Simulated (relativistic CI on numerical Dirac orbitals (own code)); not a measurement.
Og100+: sensitivity of the levels to the model

Base calculation: Dirac-Coulomb-Breit CI, KLI orbitals optimised for each configuration, model QED, unscaled Slater integrals.

CI space (outside the closed core [Ne]): 3s²3p⁶, 3s²3p⁵3d, 3s3p⁶3d, 3s²3p⁵4s, 3s²3p⁵4p, 3s²3p⁵4d, 3s²3p⁵4f, 3s3p⁶4s, 3p⁶3d², 3p⁵3d³, 3p⁵3d²4s, 3p⁵3d²4p, 3p⁵3d²4d, 3p⁵3d²4f. Double excitations out of closed p, d and f shells are left out; levels of such configurations are missing from the list, as are those of other unlisted configurations, and high levels can miss mixing partners.

Variants: (1) valence Slater integrals scaled by 0.9; (2) configuration mixing switched off; (3) QED terms removed. Shifts of the energy above 3s²3p⁶ ¹S0, in eV, for the lowest level and the first level of each name with at least 55 % of one term (blank where a level changes its place among those of its configuration and J or its character, or is not in the variant):

```
        Level     Base   Δ(1)   Δ(2)    Δ(3)
   3s²3p⁶ ¹S0     0.00   0.00   0.00    0.00
3s²3p⁵3d ³P°0   443.35  +3.99  -1.47   +7.58
3s²3p⁵3d ³P°1   466.21  +1.61  -1.48   +7.58
3s²3p⁵3d ³F°4  1123.10  +1.33  -1.51   +6.48
3s²3p⁵3d ³D°3  1154.26  -1.50  -1.50   +6.48
3s²3p⁵3d ¹P°1  1207.29  -6.77  -1.50   +6.48
3s²3p⁵3d ³F°2  4453.67  +2.03  -1.52   +9.68
  3s3p⁶3d ³D1  4883.36  +1.18  -1.03  +30.53
  3s3p⁶3d ³D2  4898.19  -0.46  -1.09  +30.53
  3s3p⁶3d ³D3  5552.83  +1.21  -1.05  +29.43
  3s3p⁶3d ¹D2  5582.64  -1.62  -1.07  +29.43
3s²3p⁵4s ³P°2  6201.00  +0.25  -1.42   -4.47
3s²3p⁵4s ¹P°1  6209.79  -0.67  -1.46   -4.47
 3s²3p⁵4p ³D3  7922.08  +0.24  -1.50   +3.94
 3s²3p⁵4p ¹P1  7922.19  +0.29  -1.23   +3.94
 3s²3p⁵4p ³P2  7933.62  -0.80  -1.46   +3.94
 3s²3p⁵4p ¹S0  7975.31  -4.78  -1.75   +3.82
3s²3p⁵4d ³P°0  8128.67  +1.22  -1.45   +7.13
3s²3p⁵4d ³P°1  8137.14  +0.22  -1.53   +7.13
3s²3p⁵4d ³F°4  8408.12  +0.33  -1.48   +6.72
3s²3p⁵4d ¹P°1  8413.52  -0.27  -1.45   +6.72
3s²3p⁵4d ³D°3  8419.87  -0.75  -1.49   +6.72
```

At this charge energies of transitions that change n are usually good to better than 1 %, and those within a shell (Δn = 0) to a few per cent.

Ionisation energy from the two ground configurations alone: base 17518.3 eV; QED terms removed 17525.9 eV.

LS names give the leading component of a level, which can be under half, so a name can repeat, a term be missing and a line seem to break the LS rules.

Timing: 4 timed runs behind this took 0.61 to 1.2 s of wall time each, on one thread of Intel Xeon Platinum 8375C (Ice Lake). The hosts were shared with other jobs.
